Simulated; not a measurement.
Reactions of `CCC[SiH3]`.

Computed with an electronic-structure code on PBE0-D4/def2-TZVP structures; ΔE is electronic, products minus reactants. CCSD(T)/CBS adds triple-zeta CCSD(T) − MP2 to the extrapolated MP2 energy (def2 sets, frozen cores). This one scheme is used for every species. DFT in def2-TZVPP. B3LYP here is the variant with VWN-RPA as its local correlation; programs differ in this. Each species was taken in one conformer, which may not be the lowest.

```csv
reaction,B3LYP-D4 (kJ/mol),ωB97X-V (kJ/mol),CCSD(T)/CBS(def2) (kJ/mol)
`CCC[SiH3]` + `O[SiH2]C(O)(F)F` → `CCC[SiH2]O` + `OC(F)(F)[SiH3]`,5,5,4
`CCC[SiH3]` + `[AlH3]` → `CC[CH2][AlH2]` + SiH₄,1,3,2
`CCC[SiH3]` + `[OH][Al]([OH])[SH]` → `[OH][Al]([SH])[O][SiH3]` + propane,-123,-119,-119
`CCC[SiH3]` → `CC(C)[SiH3]`,4,4,4
`CCC[SiH3]` + `COC=O` → `O=COC[SiH3]` + propane,9,11,12
`CCC[SiH3]` → trimethylsilane,-95,-92,-95
`CCC[SiH3]` + `CCCCS` → `CCCCCCCS` + SiH₄,36,33,34
`CCC[SiH3]` → `CC[SiH2]C`,-41,-39,-40
`CCC[SiH3]` + H₂S → `[SiH3]CCS` + CH₄,-1,2,2
`CCC[SiH3]` + `NCN` → `NCN[SiH3]` + propane,-56,-53,-53
```

Largest T1 diagnostic: 0.015, for `O=COC[SiH3]`.

Wall times of runs on species here: PBE0-D4/def2-TZVP vibrational analysis (16 runs), 1.7 s to 4.7 min each. They ran on 2 to 4 threads of various AMD EPYC, Arm Neoverse and Intel Xeon processors (where recorded). Some shared hosts; development build.
